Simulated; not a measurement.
Results of a calculation; reference values are marked as such.
All-electron atom: Au IV in [Xe] 4f14 5d8.

Level of theory: scalar-relativistic Kohn-Sham, PBE, spin-polarised, spherical densities, finite nucleus; open shells are filled with parallel spins first (spin-orbit coupling, left out, can overturn this in heavy ions); Fermi nuclear charge, rms radius 5.4371 fm (a radial shooting solver on a logarithmic mesh with Libxc functionals).

Energy parts (eV):
| part | energy |
|---|---|
| total | -517159.91 |
| kinetic | 578313.30 |
| electron-nucleus | -1283819.97 |
| Hartree | 198172.26 |
| exchange-correlation | -9825.50 |

Orbitals (lengths in bohr, moments of r in powers of bohr; r(max) is where P^2 peaks):
orbital	occ.	eigenvalue (eV)	r(max)
1s down	1	-80778.13	0.01042
1s up	1	-80778.13	0.01042
2s up	1	-14283.74	0.06018
2s down	1	-14283.58	0.06018
2p up	3	-12357.49	0.04981
2p down	3	-12357.36	0.04981
3s up	1	-3399.374	0.1696
3s down	1	-3399.314	0.1697
3p up	3	-2840.343	0.1690
3p down	3	-2840.275	0.1690
3d up	5	-2242.086	0.1376
3d down	5	-2241.969	0.1376
4s up	1	-766.5013	0.3827
4s down	1	-766.3460	0.3827
4p up	3	-583.1016	0.4028
4p down	3	-582.9579	0.4028
4d up	5	-362.5937	0.4103
4d down	5	-362.4272	0.4103
5s up	1	-145.0606	0.8482
5s down	1	-143.9869	0.8467
4f up	7	-117.8204	0.3755
4f down	7	-117.5814	0.3755
5p up	3	-96.2879	0.9517
5p down	3	-94.9659	0.9494
5d up	5	-41.3027	1.186
5d down	3	-39.8365	1.183
6s up	0	-33.6697	2.043
6s down	0	-32.7628	2.061
6p up	0	-23.9056	2.498
6p down	0	-23.2947	2.527

The highest occupied level is 5d down at -39.837 eV. Spin moment in Bohr magnetons: 2. The spin density at the nucleus is -12.25 e/bohr^3 (1s -0.14, 2s -1.53, 3s 0.05, 4s 1.74, 5s -12.38).

The calculation behind this took 0.4 s on one thread (processor not recorded).
